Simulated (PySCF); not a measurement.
PBE against PBE0 for molecules with a metal or metalloid centre: HOMO–LUMO gap of the Kohn–Sham levels.

Values in eV, from PySCF. Where two bases are given, the first is that of PBE. PBE0 is a level with its own limits.

| system | basis | PBE | PBE0 | PBE − PBE0 |
|---|---|---|---|---|
| Bi(OH)3 singlet | def2-TZVP | 4.91 | 7.16 | -2.25 |
| OB(O)[SiH2][Al]([OH])[OH] singlet | def2-TZVP | 4.36 | 6.30 | -1.94 |
| Al(H)(NMe2)(nPr) singlet | def2-SVP | 3.96 | 5.94 | -1.98 |
| Ge(Me)2(SeH)2 singlet | def2-TZVP | 4.41 | 6.43 | -2.02 |
| Ge(GeH3)3(H) singlet | def2-TZVP | 5.72 | 7.58 | -1.86 |
| Si(Br)2(Et)(Vi) singlet | def2-TZVP | 5.00 | 7.20 | -2.20 |
| F[SiH2]/C=C/[SiH2]Cl singlet | def2-TZVP | 4.57 | 6.81 | -2.24 |
| F[SiH2]C#C[SiH](Cl)Cl singlet | def2-TZVP | 4.88 | 6.98 | -2.10 |
| Si(F)(Cl)2(Et) singlet | def2-TZVP | 7.29 | 9.66 | -2.37 |
| Se(iPr)(OMe) singlet | def2-TZVP | 3.25 | 5.45 | -2.20 |
| B(H)(Me)(SiMe3) singlet | def2-SVP | 3.57 | 5.78 | -2.21 |
| Si(CCH)2(H)(Me) singlet | def2-TZVP | 5.50 | 7.61 | -2.12 |
| In(Vi)(OH)(OMe) singlet | def2-TZVP | 3.64 | 5.99 | -2.35 |
| Os(O)4 singlet | def2-TZVP | 4.22 | 6.33 | -2.11 |
| Si(H)(Cl)(Br)(NH2) singlet | def2-TZVP | 5.83 | 8.20 | -2.37 |
| Si(F)(Br)(Et)(Vi) singlet | def2-TZVP | 5.11 | 7.35 | -2.24 |
| Zn(H)(OSiH3) singlet | def2-TZVP | 5.42 | 7.71 | -2.29 |
| Cd(SMe)(GeH3) singlet | def2-TZVP | 3.45 | 5.27 | -1.81 |
| Be(H)(GeH3) singlet | def2-TZVP | 4.63 | 6.55 | -1.92 |
| Si(CCH)(OH)2(OMe) singlet | def2-TZVP | 5.72 | 8.15 | -2.42 |
| B(H)(Br)(Vi) singlet | def2-TZVP | 3.54 | 5.73 | -2.19 |
| Cd(Br)(OH) singlet | def2-TZVP | 3.91 | 6.26 | -2.35 |
| Al(Vi)3 singlet | def2-TZVP | 3.98 | 6.11 | -2.12 |
| F[SiH2]O[SiH2]O[SiH2]Cl singlet | def2-TZVP | 6.57 | 8.86 | -2.28 |

The mean difference from PBE0 is -2.16 eV (median -2.20) and the mean absolute one 2.16 eV (median 2.20); PBE lies above in 0 and below in 24 of 24 cases. It is closest for Cd(SMe)(GeH3) singlet (-1.81), Ge(GeH3)3(H) singlet (-1.86), Be(H)(GeH3) singlet (-1.92) and furthest off for Si(CCH)(OH)2(OMe) singlet (-2.42), Si(H)(Cl)(Br)(NH2) singlet (-2.37), Si(F)(Cl)2(Et) singlet (-2.37).
